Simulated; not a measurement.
Results of a calculation; reference values are marked as such.
All-electron atom: U38+ in [Kr] 4d10 4f8 (the NIST ground configuration).

Level of theory: scalar-relativistic Kohn-Sham, PBE, spin-polarised, spherical densities, point nucleus; open shells are filled with parallel spins first (spin-orbit coupling, left out, can overturn this in heavy ions) (a radial shooting solver on a logarithmic mesh with Libxc functionals).

Energy parts (eV):
| part | energy |
|---|---|
| total | -739616.85 |
| kinetic | 874549.95 |
| electron-nucleus | -1796554.36 |
| Hartree | 193691.27 |
| exchange-correlation | -11303.71 |

Orbitals (lengths in bohr, moments of r in powers of bohr):
[
 {"orbital": "1s up", "occ.": "1", "eigenvalue (eV)": "-117539.2", "<r^2>": "0.0002612"},
 {"orbital": "1s down", "occ.": "1", "eigenvalue (eV)": "-117539.2", "<r^2>": "0.0002612"},
 {"orbital": "2s up", "occ.": "1", "eigenvalue (eV)": "-23127.57", "<r^2>": "0.003903"},
 {"orbital": "2s down", "occ.": "1", "eigenvalue (eV)": "-23127.24", "<r^2>": "0.003902"},
 {"orbital": "2p up", "occ.": "3", "eigenvalue (eV)": "-19441.16", "<r^2>": "0.003494"},
 {"orbital": "2p down", "occ.": "3", "eigenvalue (eV)": "-19440.86", "<r^2>": "0.003494"},
 {"orbital": "3s up", "occ.": "1", "eigenvalue (eV)": "-6879.468", "<r^2>": "0.02487"},
 {"orbital": "3s down", "occ.": "1", "eigenvalue (eV)": "-6870.698", "<r^2>": "0.02483"},
 {"orbital": "3p up", "occ.": "3", "eigenvalue (eV)": "-5854.667", "<r^2>": "0.02664"},
 {"orbital": "3p down", "occ.": "3", "eigenvalue (eV)": "-5845.359", "<r^2>": "0.02658"},
 {"orbital": "3d up", "occ.": "5", "eigenvalue (eV)": "-4974.226", "<r^2>": "0.02213"},
 {"orbital": "3d down", "occ.": "5", "eigenvalue (eV)": "-4967.044", "<r^2>": "0.02207"},
 {"orbital": "4s up", "occ.": "1", "eigenvalue (eV)": "-2703.111", "<r^2>": "0.1086"},
 {"orbital": "4s down", "occ.": "1", "eigenvalue (eV)": "-2690.535", "<r^2>": "0.1088"},
 {"orbital": "4p up", "occ.": "3", "eigenvalue (eV)": "-2353.240", "<r^2>": "0.1236"},
 {"orbital": "4p down", "occ.": "3", "eigenvalue (eV)": "-2341.607", "<r^2>": "0.1240"},
 {"orbital": "4d up", "occ.": "5", "eigenvalue (eV)": "-2011.601", "<r^2>": "0.1288"},
 {"orbital": "4d down", "occ.": "5", "eigenvalue (eV)": "-2000.034", "<r^2>": "0.1294"},
 {"orbital": "4f up", "occ.": "7", "eigenvalue (eV)": "-1667.699", "<r^2>": "0.1149"},
 {"orbital": "4f down", "occ.": "1", "eigenvalue (eV)": "-1654.150", "<r^2>": "0.1158"},
 {"orbital": "5s up", "occ.": "0", "eigenvalue (eV)": "-1402.408", "<r^2>": "0.3615"},
 {"orbital": "5s down", "occ.": "0", "eigenvalue (eV)": "-1396.774", "<r^2>": "0.3633"},
 {"orbital": "5p up", "occ.": "0", "eigenvalue (eV)": "-1261.649", "<r^2>": "0.4134"},
 {"orbital": "5p down", "occ.": "0", "eigenvalue (eV)": "-1256.700", "<r^2>": "0.4154"}
]

The highest occupied level is 4f down at -1654.1 eV. The density falls to 0.001 e/bohr^3 at r = 1.01 bohr.

The calculation behind this needed 0.24 s on one thread (processor not recorded).
